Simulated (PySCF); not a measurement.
H$_{4}$F$_{2}$Ga$_{2}$, triplet, geometry from GFN2-xTB of the parent state (such geometries of metal compounds can be far from the true shape) (a higher spin typed on purpose: for a closed-shell molecule this is an excited state); DF-SVWN5/6-31G* run with PySCF.

Here is a job for PySCF.
```python
from pyscf import gto, scf, dft

mol = gto.Mole()
mol.atom = '''
    Ga    1.56446201    0.01320108    0.00068489
    Ga   -1.56446201   -0.01320108   -0.00068489
    F    -0.01047728    1.24119614    0.00902794
    H     2.15845771    0.00795785    1.41089961
    H     2.15951905    0.02847765   -1.40900930
    F     0.01047728   -1.24119614   -0.00902794
    H    -2.15951905   -0.02847765    1.40900930
    H    -2.15845771   -0.00795785   -1.41089961
'''
mol.basis = '6-31g*'
mol.spin = 2
mol.verbose = 5
mol.build()

mf = dft.UKS(mol)
mf.xc = 'lda,vwn'
mf = mf.density_fit(auxbasis='def2-universal-jkfit')
mf.kernel()
mf.analyze()
```

It wrote (shortened):

```
PySCF version 2.14.0

[INPUT] verbose = 5
[INPUT] max_memory = 4000
[INPUT] num. atoms = 8
[INPUT] num. electrons = 84
[INPUT] charge = 0
[INPUT] spin (= nelec alpha-beta = 2S) = 2
[INPUT] symmetry False subgroup None
[INPUT] Mole.unit = angstrom
[INPUT] Symbol           X                Y                Z      unit          X                Y                Z       unit  Magmom
[...]
[INPUT] ---------------- BASIS SET ----------------
[INPUT] l, kappa, [nprim/nctr], expnt,             c_1 c_2 ...
[INPUT] Ga
[...]
                                13256.06          0.01331136
                                3019.649          0.06571709
                                851.4222          0.2287932
                                272.9997          0.4781507
                                93.42593          0.3549154
[...]
                                447.4374          0.0309057
                                145.1401          0.1264173
                                54.84977          -0.01429714
                                22.44351          -0.6132855
                                9.286622          -0.4703598
[...]
                                27.57856          0.06117037
                                11.71717          0.2575692
                                5.054113          -0.2150754
                                2.172525          -0.7213703
                                0.904184          -0.2785244
[...]
                                0.328722          -0.2497645
                                0.130552          -0.8749447
[...]
                                447.4374          0.03066136
                                145.1401          0.1344509
                                54.84977          0.3470761
                                22.44351          0.4635435
                                9.286622          0.2039435
[...]
                                27.57856          -0.02938902
                                11.71717          0.05377307
                                5.054113          0.3764511
                                2.172525          0.4923913
                                0.904184          0.2073613
[...]
                                0.328722          0.3111786
                                0.130552          0.7436549
[...]
                                10.61218          0.39156
                                3.273033          0.695699
[...]
[INPUT] H
[...]
                                2.8253937         0.23472695
                                0.6401217         0.81375733
[...]
[INPUT] F
[...]
                                1051.36609        0.0139160796
                                239.28569         0.0684053245
                                67.3974453        0.23318576
                                21.5199573        0.471267439
                                7.4031013         0.356618546
[...]
                                4.80830834        -0.146451658
                                1.34406986        1.12868858
[...]
                                4.80830834        0.345912103
                                1.34406986        0.722469957
[...]
nuclear repulsion = 548.996308084436
number of shells = 44
number of NR pGTOs = 260
number of NR cGTOs = 100
basis = 6-31g*
ecp = {}

******** <class 'pyscf.df.df_jk.DFUKS'> ********
method = DFUKS
initial guess = minao
damping factor = 0
level_shift factor = 0
DIIS = <class 'pyscf.scf.diis.CDIIS'>
diis_start_cycle = 1
diis_space = 8
diis_damp = 0
SCF conv_tol = 1e-09
SCF conv_tol_grad = None
SCF max_cycles = 50
direct_scf = False
number electrons alpha = 43  beta = 41
XC library pyscf.dft.libxc version 7.1.2
    S. Lehtola, C. Steigemann, M. J. T. Oliveira, and M. A. L. Marques,  SoftwareX 7, 1–5 (2018)
XC functionals = lda,vwn
    P. A. M. Dirac,  Math. Proc. Cambridge Philos. Soc. 26, 376 (1930)
    F. Bloch,  Z. Phys. 57, 545 (1929)
    S. H. Vosko, L. Wilk, and M. Nusair,  Can. J. Phys. 58, 1200 (1980)
radial grids:
    Treutler-Ahlrichs [JCP 102, 346 (1995); DOI:10.1063/1.469408] (M4) radial grids

becke partition: Becke, JCP 88, 2547 (1988); DOI:10.1063/1.454033
pruning grids: <function nwchem_prune>
grids dens level: 3
symmetrized grids: False
atomic radii adjust function: <function treutler_atomic_radii_adjust>
small_rho_cutoff = 0
Set gradient conv threshold to 3.16228e-05
atom Ga rad-grids = 90, ang-grids = [ 50  50  50  50  50  50  50  50  50  50  50  50  50  50  50  50  50  50
  50  50  50  50  50  50  50  50  50  50  86  86  86  86  86  86  86  86
  86  86  86  86  86  86  86 350 350 350 350 350 350 350 350 350 350 350
 434 434 434 434 434 434 434 434 434 434 434 434 434 434 434 434 434 434
 434 434 434 350 350 350 350 350 350 350 350 350 350 350 350 350 350 350]
atom F rad-grids = 75, ang-grids = [ 50  50  50  50  50  50  50  50  50  50  50  50  50  50  50  50  50  50
  50  50  50  50  86  86  86  86  86  86  86  86  86 266 266 266 266 266
 266 302 302 302 302 302 302 302 302 302 302 302 302 302 302 302 302 302
 302 302 266 266 266 266 266 266 266 266 266 266 266 266 266 266 266 266
 266 266 266]
atom H rad-grids = 50, ang-grids = [ 50  50  50  50  50  50  50  50  50  50  50  50  50  50  50  86  86  86
  86 266 266 266 266 266 302 302 302 302 302 302 302 302 302 302 302 302
 302 266 266 266 266 266 266 266 266 266 266 266 266 266]
tot_boxes 2704, boxes in each direction [14 11 11]
Padding 4 grids
tot grids = 109568
nelec by numeric integration = [41.97966886 41.97966886]
num shells = 194, num cGTOs = 758
E1 = -6745.685563460106  E2 = 2153.74505391657  Ecoul = 2318.870368831817  Exc = -165.1253149152466
init E= -4042.9442014591
cond(S) = 241.51654502896045

  alpha mo_energy =
[-3.70054053e+02 -3.70054046e+02 -4.51247709e+01 -4.51247536e+01
 -4.00236108e+01 -4.00236095e+01 -4.00233781e+01 -4.00233702e+01
 -4.00233561e+01 -4.00233422e+01 -2.42366072e+01 -2.42365600e+01
 -5.17528385e+00 -5.17527208e+00 -3.52276112e+00 -3.52275046e+00
[...]
converged SCF energy = -4043.78962043008  <S^2> = 2.0012377  2S+1 = 3.000825
Total Energy =                       -4043.789620430084142
[...]
5 F 2s          -0.00000  -0.00034   0.00000   0.00418   0.00000
5 F 3s           0.00000   0.00104   0.00000  -0.12822  -0.00000
5 F 2px          0.00094  -0.00003  -0.00355  -0.00003   0.00083
5 F 2py          0.00001   0.00366  -0.00003   0.00331   0.00001
5 F 2pz          0.00000   0.00003  -0.00000   0.00002   0.00000
5 F 3px         -0.02284  -0.00071  -0.05425   0.00027   0.00699
5 F 3py         -0.00019   0.08378  -0.00046  -0.03206   0.00006
5 F 3pz         -0.00001   0.00061  -0.00002  -0.00023   0.00000
5 F 3dxy         0.05517  -0.00005  -0.16179   0.00117   0.02333
5 F 3dyz         0.00003   0.00164  -0.00008  -0.00088   0.00001
5 F 3dz^2        0.00000  -0.12806  -0.00000   0.03013   0.00000
5 F 3dxz         0.00040   0.00008  -0.00118   0.00001   0.00017
5 F 3dx2-y2     -0.00093  -0.00297   0.00273   0.06927  -0.00039
6 H 1s           0.00636  -0.00000   0.00000  -0.00437   0.00342
6 H 2s          -0.02289   0.00000  -0.00000   0.00619  -0.00361
7 H 1s           0.00636  -0.00000   0.00000  -0.00437   0.00342
7 H 2s          -0.02289   0.00000  -0.00000   0.00619  -0.00361

To work with the spin densities directly, `use mulliken_meta_spin()` only printing them here.

 ** Mulliken spin pop alpha/beta on meta-lowdin orthogonal AOs **
 ** Mulliken Spin Density (per AO)  **
spin_pop of  0 Ga 1s       -0.00000
spin_pop of  0 Ga 2s       -0.00000
spin_pop of  0 Ga 3s       -0.00004
spin_pop of  0 Ga 4s       -0.01042
spin_pop of  0 Ga 5s        0.00014
spin_pop of  0 Ga 2px       0.00000
spin_pop of  0 Ga 2py       0.00000
spin_pop of  0 Ga 2pz       0.00000
spin_pop of  0 Ga 3px      -0.00000
spin_pop of  0 Ga 3py       0.00002
spin_pop of  0 Ga 3pz       0.00002
spin_pop of  0 Ga 4px      -0.00078
spin_pop of  0 Ga 4py       0.46769
spin_pop of  0 Ga 4pz       0.09635
spin_pop of  0 Ga 5px       0.00017
spin_pop of  0 Ga 5py       0.00145
spin_pop of  0 Ga 5pz       0.00535
spin_pop of  0 Ga 3dxy     -0.00010
spin_pop of  0 Ga 3dyz     -0.00021
spin_pop of  0 Ga 3dz^2    -0.00031
spin_pop of  0 Ga 3dxz      0.00184
spin_pop of  0 Ga 3dx2-y2   -0.00018
spin_pop of  0 Ga 4dxy      0.00202
spin_pop of  0 Ga 4dyz      0.00012
spin_pop of  0 Ga 4dz^2     0.00002
spin_pop of  0 Ga 4dxz      0.00129
spin_pop of  0 Ga 4dx2-y2   -0.00001
spin_pop of  0 Ga 5dxy      0.00167
spin_pop of  0 Ga 5dyz      0.00007
spin_pop of  0 Ga 5dz^2    -0.00001
spin_pop of  0 Ga 5dxz      0.00055
spin_pop of  0 Ga 5dx2-y2   -0.00003
spin_pop of  1 Ga 1s       -0.00000
spin_pop of  1 Ga 2s       -0.00000
spin_pop of  1 Ga 3s       -0.00004
spin_pop of  1 Ga 4s       -0.01042
spin_pop of  1 Ga 5s        0.00014
spin_pop of  1 Ga 2px       0.00000
spin_pop of  1 Ga 2py       0.00000
spin_pop of  1 Ga 2pz       0.00000
spin_pop of  1 Ga 3px      -0.00000
spin_pop of  1 Ga 3py       0.00002
spin_pop of  1 Ga 3pz       0.00002
spin_pop of  1 Ga 4px      -0.00078
spin_pop of  1 Ga 4py       0.46770
spin_pop of  1 Ga 4pz       0.09634
spin_pop of  1 Ga 5px       0.00017
spin_pop of  1 Ga 5py       0.00145
spin_pop of  1 Ga 5pz       0.00535
spin_pop of  1 Ga 3dxy     -0.00010
spin_pop of  1 Ga 3dyz     -0.00021
spin_pop of  1 Ga 3dz^2    -0.00031
spin_pop of  1 Ga 3dxz      0.00184
spin_pop of  1 Ga 3dx2-y2   -0.00018
spin_pop of  1 Ga 4dxy      0.00202
spin_pop of  1 Ga 4dyz      0.00012
spin_pop of  1 Ga 4dz^2     0.00002
spin_pop of  1 Ga 4dxz      0.00129
spin_pop of  1 Ga 4dx2-y2   -0.00001
spin_pop of  1 Ga 5dxy      0.00167
spin_pop of  1 Ga 5dyz      0.00007
spin_pop of  1 Ga 5dz^2    -0.00001
spin_pop of  1 Ga 5dxz      0.00055
spin_pop of  1 Ga 5dx2-y2   -0.00003
spin_pop of  2 F 1s       -0.00000
spin_pop of  2 F 2s        0.02804
spin_pop of  2 F 3s        0.00379
spin_pop of  2 F 2px      -0.00681
spin_pop of  2 F 2py      -0.00049
spin_pop of  2 F 2pz       0.11798
spin_pop of  2 F 3px       0.00001
spin_pop of  2 F 3py       0.00000
spin_pop of  2 F 3pz       0.00006
spin_pop of  2 F 3dxy     -0.00001
spin_pop of  2 F 3dyz      0.00001
spin_pop of  2 F 3dz^2    -0.00001
spin_pop of  2 F 3dxz      0.00000
spin_pop of  2 F 3dx2-y2    0.00001
spin_pop of  3 H 1s        0.14510
spin_pop of  3 H 2s        0.00028
spin_pop of  4 H 1s        0.14510
spin_pop of  4 H 2s        0.00028
spin_pop of  5 F 1s       -0.00000
spin_pop of  5 F 2s        0.02804
spin_pop of  5 F 3s        0.00379
spin_pop of  5 F 2px      -0.00681
spin_pop of  5 F 2py      -0.00049
spin_pop of  5 F 2pz       0.11798
spin_pop of  5 F 3px       0.00001
spin_pop of  5 F 3py       0.00000
spin_pop of  5 F 3pz       0.00006
spin_pop of  5 F 3dxy     -0.00001
spin_pop of  5 F 3dyz      0.00001
spin_pop of  5 F 3dz^2    -0.00001
spin_pop of  5 F 3dxz      0.00000
spin_pop of  5 F 3dx2-y2    0.00001
spin_pop of  6 H 1s        0.14509
spin_pop of  6 H 2s        0.00028
spin_pop of  7 H 1s        0.14509
spin_pop of  7 H 2s        0.00028
 ** Mulliken Spin Density (per atom)  **
spin density of  0 Ga =      0.56666
spin density of  1 Ga =      0.56666
spin density of  2 F =      0.14259
spin density of  3 H =      0.14538
spin density of  4 H =      0.14538
spin density of  5 F =      0.14259
spin density of  6 H =      0.14537
spin density of  7 H =      0.14537
 ** Mulliken pop alpha/beta on meta-lowdin orthogonal AOs **
 ** Mulliken pop       alpha | beta **
In total            43.00000 | 41.00000
 ** Mulliken atomic charges   ( Nelec_alpha | Nelec_beta ) **
charge of  0Ga =      0.12835  (    15.71915     15.15249 )
charge of  1Ga =      0.12834  (    15.71916     15.15250 )
charge of  2F =     -0.29075  (     4.71667      4.57408 )
charge of  3H =      0.08120  (     0.53209      0.38671 )
charge of  4H =      0.08120  (     0.53209      0.38671 )
charge of  5F =     -0.29075  (     4.71667      4.57408 )
charge of  6H =      0.08120  (     0.53209      0.38672 )
charge of  7H =      0.08120  (     0.53209      0.38672 )
Dipole moment(X, Y, Z, Debye):  0.00027,  0.00000,  0.00000
```
